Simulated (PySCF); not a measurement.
# How the method changes the constants of ThF

State: doublet, about 0.2 electrons in the 5f shell (Mulliken). Set-up: PySCF, spin-free X2C with a Gaussian nucleus, basis sets Th ANO-RCC-VDZP, F ANO-RCC-VDZP. De refers to Th (6d2 7s2) + F in their high-spin ground configurations, without counterpoise correction. The functionals are run spin-unrestricted. A positive dipole means Th(−)F(+). Levels whose curve was spin-contaminated or gave no clean fit are not listed.

```json
{"Level": "ROHF", "Re (Å)": "2.078", "ωe (cm⁻¹)": "570", "De (eV)": "n/a", "μ (D)": "-2.30", "CPU s a point (SCF and correlation, without the integrals)": "0.92"}
{"Level": "ROHF-MP2", "Re (Å)": "2.048", "ωe (cm⁻¹)": "598", "De (eV)": "n/a", "μ (D)": "n/a", "CPU s a point (SCF and correlation, without the integrals)": "1.7"}
{"Level": "ROHF-SCS-MP2", "Re (Å)": "2.056", "ωe (cm⁻¹)": "591", "De (eV)": "n/a", "μ (D)": "n/a", "CPU s a point (SCF and correlation, without the integrals)": "n/a"}
{"Level": "ROHF-CCSD", "Re (Å)": "2.057", "ωe (cm⁻¹)": "588", "De (eV)": "6.72", "μ (D)": "n/a", "CPU s a point (SCF and correlation, without the integrals)": "n/a"}
{"Level": "ROHF-CCSD(T)", "Re (Å)": "2.057", "ωe (cm⁻¹)": "588", "De (eV)": "6.79", "μ (D)": "n/a", "CPU s a point (SCF and correlation, without the integrals)": "46"}
{"Level": "PBE", "Re (Å)": "2.050", "ωe (cm⁻¹)": "594", "De (eV)": "7.16", "μ (D)": "-1.74", "CPU s a point (SCF and correlation, without the integrals)": "2.1"}
{"Level": "BLYP", "Re (Å)": "2.069", "ωe (cm⁻¹)": "579", "De (eV)": "7.05", "μ (D)": "-1.96", "CPU s a point (SCF and correlation, without the integrals)": "1.3"}
{"Level": "PBE0", "Re (Å)": "2.042", "ωe (cm⁻¹)": "601", "De (eV)": "6.78", "μ (D)": "-1.83", "CPU s a point (SCF and correlation, without the integrals)": "6.2"}
{"Level": "M06", "Re (Å)": "2.048", "ωe (cm⁻¹)": "588", "De (eV)": "6.78", "μ (D)": "-1.90", "CPU s a point (SCF and correlation, without the integrals)": "3.2"}
{"Level": "LC-ωPBE", "Re (Å)": "2.048", "ωe (cm⁻¹)": "597", "De (eV)": "7.07", "μ (D)": "-1.53", "CPU s a point (SCF and correlation, without the integrals)": "66"}
```

The bond length runs from 2.042 Å (PBE0) to 2.078 Å (ROHF). De spans 6.72 eV (ROHF-CCSD, coupled cluster) to 7.16 eV (PBE, GGA).

Correlated steps freeze 35 core orbitals. Correlated levels converge slowly with the basis: in double zeta they bind strong bonds too weakly, by up to about 1 eV, and carry superposition errors of some tenths. These are scalar-relativistic numbers at best; spin–orbit coupling would shift them, the dissociation energy most. With d or f electrons several states lie close, and the lowest PBE0 determinant need not be the measured ground state.

The whole job (state search and all levels along the bond) took about 22 min on 2 threads of Intel Xeon Platinum 8488C (shared host), peak memory 3 GiB.
